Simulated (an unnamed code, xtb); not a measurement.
PBE against B3LYP (VWN5) for GeH2(CH3)2, multiplicity 1. Each level is taken at its own relaxed geometries (xtb for GFN2-xTB; the unnamed code for the rest; where no basis is named, def2-TZVP; correlated levels with the program's default frozen cores; DFT functionals carry a dispersion term only where D3 is named).

The structure compared is the lowest at B3LYP (VWN5) among those that both levels reach and that pass the checks made (modes over 15 cm⁻¹, clear bonding, no singlet with degenerate open orbitals and, where defined, T1 under 0.022 for singlets or 0.03 for open shells and <S²> within 0.1 of the pure value). Its geometry at PBE:

```xyz
11

Ge     0.5349     0.5357     0.1156
H      1.2235     0.8643     1.4695
H      1.1247     1.4875    -0.9622
C     -1.4061     0.8409     0.2727
H     -1.9031     0.6290    -0.6833
H     -1.8333     0.1849     1.0427
H     -1.6105     1.8834     0.5492
C      0.9133    -1.3345    -0.3791
H      0.5164    -2.0176     0.3836
H      0.4451    -1.5753    -1.3429
H      1.9952    -1.4982    -0.4657
```
Charge 0, spin multiplicity 1.

```json
[
 {"quantity": "Cs saddle (mode on H atoms) above the C2v minimum (kcal/mol)", "GFN2-xTB": "0.9", "PBE": "1.0", "B3LYP (VWN5)": "(withheld)", "MP2": "1.1"},
 {"quantity": "mean C–Ge bond (Å)", "GFN2-xTB": "1.968", "PBE": "1.971", "B3LYP (VWN5)": "(withheld)", "MP2": "1.950"},
 {"quantity": "mean C–H bond (Å)", "GFN2-xTB": "1.087", "PBE": "1.098", "B3LYP (VWN5)": "(withheld)", "MP2": "1.090"},
 {"quantity": "mean Ge–H bond (Å)", "GFN2-xTB": "1.506", "PBE": "1.554", "B3LYP (VWN5)": "(withheld)", "MP2": "1.534"},
 {"quantity": "highest mode (cm⁻¹)", "GFN2-xTB": "3025", "PBE": "3073", "B3LYP (VWN5)": "(withheld)", "MP2": "3180"},
 {"quantity": "harmonic zero-point energy (kcal/mol)", "GFN2-xTB": "54.14", "PBE": "54.02", "B3LYP (VWN5)": "(withheld)", "MP2": "56.48"}
]
```

Task: Estimate the withheld B3LYP (VWN5) values from the levels shown.

Result: 
- Cs saddle (mode on H atoms) above the C2v minimum (kcal/mol), B3LYP (VWN5): 1.0
- mean C–Ge bond (Å), B3LYP (VWN5): 1.971
- mean C–H bond (Å), B3LYP (VWN5): 1.091
- mean Ge–H bond (Å), B3LYP (VWN5): 1.546
- highest mode (cm⁻¹), B3LYP (VWN5): 3119
- harmonic zero-point energy (kcal/mol), B3LYP (VWN5): 55.36

PBE − B3LYP (VWN5): Cs saddle (mode on H atoms) above the C2v minimum (kcal/mol) 0.0; mean C–Ge bond (Å) 0.000; mean C–H bond (Å) +0.007; mean Ge–H bond (Å) +0.008; highest mode (cm⁻¹) -46; harmonic zero-point energy (kcal/mol) -1.34.

Energy differences are electronic, without zero-point terms. The ab initio and DFT runs are restricted. MP2 started from a stationary point reached with B3LYP (VWN5)/def2-TZVP. Only some starts were tried; other isomers or loose complexes may lie lower. Modes are matched by rank, not by symmetry. 

B3LYP (VWN5) is itself an approximate functional, so these are differences between two approximations. Differences are taken before rounding.
Bonds are judged by distance (1.2 times the sum of covalent radii, 1.32 for bridging hydrogen, 1.5 where pieces are held stiffly; atoms across a flat four-ring of two O, N, S or halogen bridges, and doubly bridged s-block atoms, are not joined).
